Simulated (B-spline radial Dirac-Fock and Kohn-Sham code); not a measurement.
## Compton profile of Ra³³⁺

System: radium as Ra³³⁺, configuration [Kr] 4d10 4f9.

The run's input, task.json:

```json
{"items": [{
  "Z": 88,
  "q": 33,
  "cfg": [[1, 0, 2], [2, 0, 2], [2, 1, 6], [3, 0, 2], [3, 1, 6], [3, 2, 10], [4, 0, 2], [4, 1, 6], [4, 2, 10], [4, 3, 9]],
  "A": 226,
  "rrms": 5.7211,
  "do": ["scatter"],
  "s": [0.0, 0.05, 0.1, 0.15, 0.2, 0.25, 0.3, 0.35, 0.4, 0.45, 0.5, 0.6, 0.7, 0.8, 0.9, 1.0, 1.1, 1.2, 1.4, 1.6, 1.8, 2.0, 2.5, 3.0, 3.5, 4.0, 5.0, 6.0],
  "pz": [0, 0.1, 0.2, 0.3, 0.4, 0.5, 0.6, 0.8, 1.0, 1.2, 1.4, 1.6, 1.8, 2.0, 2.5, 3.0, 4.0, 5.0, 7.0, 10.0, 15.0, 20.0, 30.0, 40.0, 60.0, 100.0],
  "hv_scatter": [2000, 8047.8, 17479.3, 20000, 30000, 100000, 200000, 1000000]
}]}
```

Run with: `python xray_run.py task.json out`

The computed values come from a radial finite-basis atomic code: the impulse approximation on Dirac-Fock densities. pz is in atomic units of momentum; subshell profiles are per electron, for a selection of subshells; open shells are spread over both j values by their weights.

```
 pz   J total  J 1s1/2   J 2p3/2   J 4p3/2   J 4f7/2
  0     2.512  0.00796    0.0160    0.0807    0.0466
0.5     2.507  0.00796    0.0160    0.0807    0.0466
0.6     2.504  0.00796    0.0160    0.0807    0.0466
0.8     2.498  0.00796    0.0160    0.0807    0.0466
  1     2.491  0.00796    0.0160    0.0806    0.0466
1.2     2.481  0.00795    0.0160    0.0804    0.0466
1.4     2.470  0.00795    0.0160    0.0801    0.0466
1.6     2.457  0.00795    0.0160    0.0797    0.0466
1.8     2.442  0.00795    0.0160    0.0791    0.0466
  2     2.425  0.00795    0.0160    0.0784    0.0466
2.5     2.374  0.00794    0.0160    0.0756    0.0466
  3     2.310  0.00794    0.0160    0.0713    0.0465
  4     2.145  0.00792    0.0160    0.0586    0.0461
  5     1.938  0.00790    0.0160    0.0429    0.0449
  7     1.475  0.00784    0.0159    0.0172    0.0385
 10    0.9245  0.00772    0.0156   0.00656    0.0231
 15    0.4816  0.00743    0.0143   0.00488   0.00655
 20    0.2803  0.00706    0.0122   0.00151   0.00163
 30    0.1128  0.00613   0.00722  0.000430  0.000115
 40   0.05375  0.00511   0.00364  0.000341  1.16e-05
 60   0.01753  0.00327  0.000817  8.81e-05    < 1e-6
100  0.004016  0.00120  5.87e-05  5.80e-06    < 1e-6
```

J(0) = 2.512. The 4d5/2 subshell gives the largest part, 15 %.

Mean momentum ⟨p⟩ by subshell (a.u.): 1s1/2 102, 2s1/2 36.5, 2p1/2 47.5, 2p3/2 39.2, 3s1/2 18.3, 3p1/2 21.7, 3p3/2 19.3, 3d3/2 23.2, 3d5/2 22.4, 4s1/2 10.0, 4p1/2 11.3, 4p3/2 10.4, 4d3/2 11.7, 4d5/2 11.4, 4f5/2 12.6, 4f7/2 12.4.
